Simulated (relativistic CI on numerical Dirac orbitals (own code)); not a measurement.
Pa5+: M4,5 absorption edge

Computed with this model: Dirac-Coulomb-Breit CI, separate exchange-only KLI orbitals for each configuration, QED by a radiative potential, valence Slater integrals scaled by 0.9, multiplet model of core-to-valence dipole absorption; configurations [Xe] 4f14 5d10 6s2 6p6 → [Ar] 3d9 4s2 4p6 4d10 4f14 5s2 5p6 5d10 5f 6s2 6p6; 80 K; Lorentzian 4.5 eV and Gaussian 0.5 eV FWHM. Energies are those of the free ion, without screening or charge transfer. The branching ratio is the share of the lower-energy edge in the whole absorption, uncertain by about 0.02 where the edges overlap. S is read from ⟨S²⟩ = S(S + 1).

free ion: ground-state S = 0.00, centroid 3513.46 eV, branching ratio 0.608. Peaks (eV, height): 3448.5 (100), 3614.0 (64).

The statistical ratio of this edge is 3/5 = 0.600. Values above it arise where the holes sit mainly in the j = l + 1/2 valence subshell or the ground state has high spin; values below it where core-valence Coulomb terms move weight to the upper edge, as in nearly empty shells. At deep edges of heavy elements the radial integrals of the two core levels differ, which raises the baseline.

Strongest unbroadened transitions for free ion:

```
Energy (eV)  Relative strength
    3448.63              100.0
    3614.15               64.4
```
